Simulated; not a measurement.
Species: Fr47+. Configuration: [Kr] 4d4.

All-electron calculation, Dirac Kohn-Sham, LDA (Slater exchange, Perdew-Wang correlation), spin-unpolarised, spherical densities, point nucleus; open shells fill j = l - 1/2 first. Program: a radial shooting solver on a logarithmic mesh with Libxc functionals.

Energy parts (hartree):
part                       energy
total                 -22794.4303
kinetic                27487.6922
electron-nucleus      -54735.3801
Hartree                 4778.6270
exchange-correlation    -325.3695

Orbitals (lengths in bohr, moments of r in powers of bohr; r(max) is where P^2 peaks):
orbital  occ.  eigenvalue (hartree)    r(max)      <r^2>  <1/r>
1s1/2       2             -3801.662  0.008947  0.0003055  111.5
2s1/2       2             -764.3069   0.05276   0.004540  27.88
2p1/2       2             -738.9323   0.03816   0.003164  27.79
2p3/2       4             -632.0409   0.04646   0.004333  21.37
3s1/2       2             -250.1194    0.1479    0.02880  10.30
3p1/2       2             -238.8719    0.1373    0.02596  10.20
3p3/2       4             -214.0045    0.1536    0.03179  8.518
3d3/2       4             -196.1990    0.1185    0.02391  8.403
3d5/2       6             -190.9810    0.1228    0.02545  8.046
4s1/2       2             -113.7137    0.3163     0.1166  4.849
4p1/2       2             -108.7539    0.3110     0.1143  4.767
4p3/2       4             -100.7799    0.3375     0.1327  4.190
4d3/2       4             -93.06122    0.3201     0.1244  4.069
4d5/2       0             -91.40201    0.3273     0.1295  3.947
4f5/2       0             -82.34224    0.2656     0.1058  3.753
4f7/2       0             -81.83877    0.2683     0.1077  3.708
5s1/2       0             -64.51928    0.5697     0.3430  2.757
5p1/2       0             -62.14014    0.5716     0.3464  2.710
5p3/2       0             -58.70359    0.6082     0.3881  2.460

The highest occupied level is 4d3/2 at -2532.3 eV. For comparison, the ionisation energy in NIST's Atomic Spectra Database is 2564 eV (theoretical). In exact Kohn-Sham theory the highest level is minus the ionisation energy, but local and semilocal functionals leave it too shallow, through self-interaction and a potential that decays too fast; potentials with the right tail come closer.

Beside tabulated values, note that spin-unpolarised runs miss the spin-polarisation part of the exchange energy of open shells.

The calculation behind this took 0.11 s (wall time) on one thread (processor not recorded).
